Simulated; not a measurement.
Results of a calculation; reference values are marked as such.
Mg I, 12 electrons, occupied as [He] 2s1.75 2p6 3s2 4s0.25 (fractional occupations, a model configuration). Level of theory: non-relativistic Kohn-Sham, SOGGA, spin-polarised, spherical densities, point nucleus; open shells are filled with parallel spins first (a radial shooting solver on a logarithmic mesh with Libxc functionals).

Radial electron density D(r) = 4 pi r^2 rho(r):

| r (bohr) | D(r) (e/bohr) | spin D(r) |
|---|---|---|
| 0.01769 | 2.793 | 0.0217 |
| 0.0236 | 4.315 | 0.0332 |
| 0.03147 | 6.361 | 0.0483 |
| 0.04198 | 8.818 | 0.0650 |
| 0.05598 | 11.27 | 0.0784 |
| 0.07467 | 12.97 | 0.0800 |
| 0.09959 | 13.07 | 0.0616 |
| 0.1328 | 11.33 | 0.0258 |
| 0.1772 | 8.802 | 0.00122 |
| 0.2363 | 7.477 | 0.0393 |
| 0.3152 | 8.474 | 0.170 |
| 0.4203 | 10.42 | 0.335 |
| 0.5606 | 10.58 | 0.399 |
| 0.7478 | 7.907 | 0.302 |
| 0.9973 | 4.158 | 0.140 |
| 1.33 | 1.648 | 0.0377 |
| 1.774 | 0.8674 | 0.00828 |
| 2.366 | 0.8162 | 0.00311 |
| 3.156 | 0.6309 | -0.000581 |
| 4.209 | 0.2832 | 0.000142 |
| 5.614 | 0.07536 | 0.00782 |
| 7.488 | 0.02547 | 0.0180 |
| 9.987 | 0.02983 | 0.0295 |
| 13.32 | 0.01907 | 0.0191 |
| 17.77 | 0.005748 | 0.00575 |
| 23.7 | 0.0006750 | 0.000675 |

D(r) has 3 maxima, at r = 0.0876, 0.497, 10.2 bohr, and minima at 0.240, 7.79 bohr, inside which lie 2.21, 11.79 electrons.

Run time: the run behind this needed 0.31 s on one thread (processor not recorded).
